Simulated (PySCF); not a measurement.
**Rotational lines of FrBr**

Lines J+1 ← J of the vibrational ground state, computed from RHF-CCSD(T) constants of FrBr, ¹Σ⁺ (singlet), closed shell (Fr cc-pVTZ-X2C, Br cc-pVTZ-DK; spin-free X2C with a Gaussian nucleus (PySCF 2.14); masses 223.0197 and 78.9183 u), in MHz:

| J | ν (MHz) |
| --- | --- |
| 0 | 1739.2 |
| 1 | 3478.4 |
| 2 | 5217.6 |
| 3 | 6956.8 |
| 4 | 8696.0 |

**Question.** Find B0 and the effective bond length r0; with αe = 9.62e-05 cm⁻¹, find Re.

**Answer.** ν = 2B0(J+1) − 4D(J+1)³ gives B0 = 0.029007 cm⁻¹. With the reduced mass μred = 58.291 u, r0 = √(16.8576/(μred·B0)) (u, cm⁻¹, Å) = 3.1575 Å. Be = B0 + αe/2 = 0.029055 cm⁻¹ gives Re = 3.155 Å.

Correlated steps freeze 43 core orbitals. Spin–orbit coupling is left out, which matters for elements this heavy, above all for dissociation energies. Where the molecule has an RHF reference, its open-shell atoms are computed with UHF.
